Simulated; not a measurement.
The livermorium ion Lv9+ is in [Rn] 5f14 6d7. Method: scalar-relativistic Kohn-Sham, LDA (Slater exchange, Perdew-Wang correlation), spin-polarised, spherical densities, finite nucleus; Fermi nuclear charge, rms radius of each element as measured or else 0.836 A^(1/3) + 0.57 fm; computed with a radial shooting solver on a logarithmic mesh with Libxc functionals. Open shells are filled with parallel spins first. One electron is removed from 6s, 6d, 5f, 6p in turn, with full relaxation. Which removal costs least, and what does each cost?

Answer. 6d 146.89 eV; 6p 221.92 eV; 5f 261.82 eV; 6s 323.01 eV. The 6d electron leaves first.

Run times: 5 timed runs behind this took 0.36 to 0.39 s of wall time each (median 0.37 s), on one thread (processor not recorded).
